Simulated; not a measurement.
Results of a calculation; reference values are marked as such.
Ne3+, configuration [He] 2s2 2p1 3s2 (not the ground configuration). Code: a radial shooting solver on a logarithmic mesh with Libxc functionals. Model: non-relativistic Kohn-Sham, r2SCAN, spin-polarised, spherical densities, point nucleus; open shells are filled with parallel spins first; meta-GGA in the generalised Kohn-Sham scheme.

Unscreened Slater integrals over Kohn-Sham orbitals (cm^-1). They are taken over the spin-up orbitals. Empty in this configuration: 3p.

| integral | value |
|---|---|
| F0(3s,3s) | 94513 |
| F0(3s,2p) | 123200 |
| G1(3s,2p) | 10607 |
| F0(3s,2s) | 121840 |
| G0(3s,2s) | 8435.5 |
| F0(3s,1s) | 136930 |
| G0(3s,1s) | 4915.5 |
| F0(3s,3p) | 93030 |
| G1(3s,3p) | 62947 |
| F0(2p,2p) | 296130 |
| F2(2p,2p) | 139850 |
| F0(2p,2s) | 279760 |
| G1(2p,2s) | 166350 |
| F0(2p,1s) | 407730 |
| G1(2p,1s) | 60278 |
| F0(2p,3p) | 121730 |
| F2(2p,3p) | 26250 |
| G0(2p,3p) | 10293 |
| G2(2p,3p) | 10836 |
| F0(2s,2s) | 268950 |
| F0(2s,1s) | 377250 |
| G0(2s,1s) | 33370 |
| F0(2s,3p) | 119800 |
| G1(2s,3p) | 8093.8 |
| F0(1s,1s) | 1311200 |
| F0(1s,3p) | 136410 |
| G1(1s,3p) | 9061.2 |
| F0(3p,3p) | 91695 |
| F2(3p,3p) | 47473 |

Derived for the open shells (J is the average intra-shell exchange parameter used in DFT+U). 2p: J = F2/5 = 27970 cm^-1.

The calculation behind this took 0.1 s of wall time on one thread (processor not recorded).
